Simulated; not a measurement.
All-electron atom: Cm in [Rn] 5f7 6d1 7s2.

Calculated with a radial shooting solver on a logarithmic mesh with Libxc functionals: Dirac Kohn-Sham, LDA (Slater exchange, Perdew-Zunger correlation), spin-unpolarised, spherical densities, point nucleus; open shells fill j = l - 1/2 first.

Energy parts (eV):
part                       energy
total                  -853106.38
kinetic                1074033.03
electron-nucleus      -2229416.88
Hartree                 315964.77
exchange-correlation    -13687.30

Orbitals (lengths in bohr, moments of r in powers of bohr; <r^-3> diverges for s and p1/2; r(max) is where P^2 peaks):
orbital  occ.  eigenvalue (eV)  <r^-3>      <r^2>    r(max)   <1/r>
1s1/2       2        -128548.1       -  0.0002312  0.007491   133.3
2s1/2       2        -24405.27       -   0.003383   0.04541   33.99
2p1/2       2        -23561.70       -   0.002310   0.03201   33.84
2p3/2       4        -18822.01   41270   0.003470   0.04149   23.94
3s1/2       2        -6245.643       -    0.02194    0.1285   12.29
3p1/2       2        -5862.985       -    0.01962    0.1187   12.17
3p3/2       4        -4758.664   10420    0.02570    0.1374   9.542
3d3/2       4        -4164.244    1865    0.01917    0.1052   9.449
3d5/2       6        -3945.874    1398    0.02077    0.1102   8.945
4s1/2       2        -1631.768       -     0.1008    0.2854   5.270
4p1/2       2        -1457.553       -     0.1000    0.2809   5.153
4p3/2       4        -1163.181    2816     0.1267    0.3169   4.247
4d3/2       4        -889.4145   477.4     0.1246    0.3039   4.074
4d5/2       6        -836.1408   347.7     0.1329    0.3140   3.896
4f5/2       6        -475.2989   88.19     0.1233    0.2640   3.647
4f7/2       8        -460.9122   82.06     0.1272    0.2684   3.580
5s1/2       2        -371.6712       -     0.4207    0.5857   2.373
5p1/2       2        -301.7746       -     0.4526    0.6000   2.259
5p3/2       4        -228.0079   702.2     0.5740    0.6732   1.916
5d3/2       4        -126.2559   100.4     0.7087    0.7192   1.696
5d5/2       6        -115.2679   71.88     0.7597    0.7427   1.627
6s1/2       2         -55.5078       -      2.030     1.233  0.9971
6p1/2       2         -34.8710       -      2.546     1.339  0.8830
6p3/2       4         -22.9814   106.0      3.519     1.545  0.7331
5f5/2       6          -7.0210   8.967      1.857    0.9127   1.099
5f7/2       1          -5.6387   8.050      2.010    0.9313   1.065
7s1/2       2          -4.6287       -      16.50     3.233  0.3292
6d3/2       1          -2.4158   5.533      11.36     2.196  0.4300
6d5/2       0          -1.8527   3.479      13.63     2.348  0.3947

The highest occupied level is 6d3/2 at -2.416 eV. The density falls to 0.001 e/bohr^3 at r = 5.19 bohr.

Timing: the calculation behind this took 0.26 s of wall time on one thread (processor not recorded).
